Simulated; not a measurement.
The numbers below are computed, except where a source is named.
All-electron atom: Cr IV in [Ne] 3s2 3p5.5 3d3 4d0.5 (fractional occupations, a model configuration).

Code: a radial shooting solver on a logarithmic mesh with Libxc functionals. Model: scalar-relativistic Kohn-Sham, SCAN, spin-unpolarised, spherical densities, finite nucleus; meta-GGA in the generalised Kohn-Sham scheme; Fermi nuclear charge, rms radius 3.6452 fm.

Energy parts (Ry):
part                       energy
total                 -2095.02786
kinetic                2116.51244
electron-nucleus      -4929.83448
Hartree                 813.25899
exchange-correlation    -94.96482

Orbitals (lengths in bohr, moments of r in powers of bohr; r(max) is where P^2 peaks):
| orbital | occ. | eigenvalue (Ry) | r(max) | <r> | <r^4> |
|---|---|---|---|---|---|
| 1s | 2 | -437.4490 | 0.04162 | 0.06357 | 0.00007617 |
| 2s | 2 | -53.20965 | 0.2430 | 0.2923 | 0.01788 |
| 2p | 6 | -45.18720 | 0.1978 | 0.2595 | 0.01407 |
| 3s | 2 | -8.94025 | 0.7706 | 0.8814 | 1.259 |
| 3p | 5.5 | -6.70044 | 0.7879 | 0.9273 | 1.696 |
| 3d | 3 | -3.24438 | 0.7820 | 1.064 | 4.137 |
| 4d | 0.5 | -1.14188 | 3.331 | 3.647 | 334.6 |

The highest occupied level is 4d at -15.536 eV. The electron density at the nucleus is 1.15e+04 e/bohr^3 (large components only). The density falls to 0.001 e/bohr^3 at r = 3.69 bohr. Summed over all electrons, <r^2> = 19.74 bohr^2, which gives a Langevin (diamagnetic) susceptibility term of -15.6 x 10^-6 cm^3/mol.

Timing: the run behind this took 0.07 s on one thread (processor not recorded).
